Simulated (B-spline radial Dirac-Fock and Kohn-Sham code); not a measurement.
Pu³³⁺: scattering cross sections and density moments

System: plutonium as Pu³³⁺, [Kr] 4d10 4f14 5s1.

The run's input, task.json:

```json
{"items": [{
  "Z": 94,
  "q": 33,
  "cfg": [[1, 0, 2], [2, 0, 2], [2, 1, 6], [3, 0, 2], [3, 1, 6], [3, 2, 10], [4, 0, 2], [4, 1, 6], [4, 2, 10], [4, 3, 14], [5, 0, 1]],
  "A": 244,
  "rrms": 5.8948,
  "do": ["scatter"],
  "s": [0.0, 0.08, 0.1, 0.11, 0.13, 0.16, 0.18, 0.22, 0.25, 0.3, 0.35, 0.41, 0.49, 0.57, 0.67, 0.79, 0.92, 1.08, 1.27, 1.5, 1.76, 2.06, 2.42],
  "pz": [0, 0.1, 0.14, 0.2, 0.29, 0.41, 0.58, 0.83, 1.2, 1.7, 2.4, 3.4, 4.8, 6.8, 9.7, 14.0, 20.0, 28.0, 40.0, 57.0, 80.0],
  "hv_scatter": [2000, 5000, 8047.8, 10000, 17479.3, 30000, 100000, 1000000]
}]}
```

Command: `python xray_run.py task.json out`

Method: relativistic Hartree-Fock (Dirac-Fock) wave functions, averaged over the configuration. Computed with a radial B-spline solver.

- Sum of ⟨r⟩: 14.05 bohr
- Sum of ⟨r²⟩: 4.783 bohr²
- Sum of ⟨1/r⟩: 779.68 per bohr
- Langevin diamagnetic susceptibility: -3.79 × 10⁻⁶ cm³/mol
- Lamb shielding (α²/3)Σ⟨1/r⟩: 13840 ppm

Coherent scattering is the Thomson cross section weighted by f₀², without anomalous dispersion; incoherent scattering is Klein-Nishina weighted by S. The Lamb formula is the non-relativistic shielding expression. Electron correlation is left out. A dash stands where the photon energy is too low for the approximation behind that column; near and below the binding energies the other columns are rough too.

```csv
hν (keV),coherent (b),incoherent (b),incoherent per electron (b)
2,2439,–,–
5,2261,1.326,0.0217
8.0478,1983,2.962,0.0486
10,1787,4.114,0.0674
17.4793,1135,8.370,0.137
30,595.0,13.74,0.225
100,99.01,22.40,0.367
1000,1.498,12.64,0.207
```

Incoherent scattering overtakes coherent scattering between 100 and 1000 keV.
